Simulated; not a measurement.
Reactions of ClH5SSi2, SMILES `[SiH3]S[SiH2]Cl`.

Isolated molecules relaxed with PBE0-D4/def2-TZVP; ΔE leaves out vibrations. CBS: MP2 limit from def2 TZ/QZ plus the TZ coupled-cluster correction, frozen cores. DFT in def2-TZVPP. For V outer-core shells are correlated without core-valence functions, which leaves a few kJ/mol of doubt a bond. Scalar relativity is left out up to krypton. Each species was taken in one conformer, which may not be the lowest.

```tsv
reaction	CCSD(T)/CBS(def2) (kJ/mol)
`[SiH3]S[SiH2]Cl` + `CCO` → `CCO[SiH2]Cl` + `[SiH3]S`	-38
`[SiH3]S[SiH2]Cl` + `C#CC(F)(F)F` → `C#C[SiH2]S[SiH3]` + `FC(F)(F)Cl`	90
`[SiH3]S[SiH2]Cl` + `[NH]=[V]([NH2])([NH2])[OH]` → `N[SiH2]S[SiH3]` + `[NH]=[V]([NH2])([OH])[Cl]`	-44
`[SiH3]S[SiH2]Cl` + `COB[SiH2][SiH3]` → `CO[SiH2]S[SiH2]Cl` + `B[SiH2][SiH3]`	51
`[SiH3]S[SiH2]Cl` + `N=C(S)S` → `N=C([SiH3])S` + `SS[SiH2]Cl`	?
`[SiH3]S[SiH2]Cl` + `C[SiH](F)CN` → `NC[SiH2]S[SiH3]` + `C[SiH](F)Cl`	?
```

(1) Fill in the missing values. (Estimate.)

Largest T1 diagnostic: 0.030, for `[NH]=[V]([NH2])([OH])[Cl]`, so its coupled-cluster energy is less sure.

Results:

(1) The calculation gave: `[SiH3]S[SiH2]Cl` + `N=C(S)S` → `N=C([SiH3])S` + `SS[SiH2]Cl`: +73.8 kJ/mol; `[SiH3]S[SiH2]Cl` + `C[SiH](F)CN` → `NC[SiH2]S[SiH3]` + `C[SiH](F)Cl`: -8.0 kJ/mol.

Wall-clock times of runs on species here: PBE0-D4/def2-TZVP vibrational analysis (12 runs), 26 s to 6.2 min each. They ran on 2 to 4 threads of various AMD EPYC, Arm Neoverse and Intel Xeon processors (where recorded). Some shared hosts; development build.
